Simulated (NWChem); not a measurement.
Molecule: InNH$_{3}$F$_{3}$; SMILES of its parts N.[In]([F])([F])[F]

```xyz
8

In    -0.0027    -0.0035     0.1996
F      0.7006    -1.8153     0.4317
F     -1.9243     0.2861     0.4328
F      1.2075     1.5083     0.4841
N      0.0262     0.0340    -2.0844
H      0.6278     0.7877    -2.4201
H     -0.9141     0.1840    -2.4530
H      0.3801    -0.8496    -2.4538
```
Atoms are numbered in this order, from 1.

Computed with NWChem. Coordinates come from a PBE0/def2-SVP optimisation. def2 effective core potentials on In; no spin-orbit coupling.

Q: Among these, which level gives the lowest value of “orbital gap (eV)”?
A. Hartree-Fock/def2-SVP
B. Hartree-Fock/def2-SVPD
C. Hartree-Fock/def2-TZVP
D. Hartree-Fock/def2-TZVPP

A: B, Hartree-Fock/def2-SVPD. Values: Hartree-Fock/def2-SVPD 15.78; Hartree-Fock/def2-TZVPP 16.35; Hartree-Fock/def2-TZVP 16.36; Hartree-Fock/def2-SVP 16.66
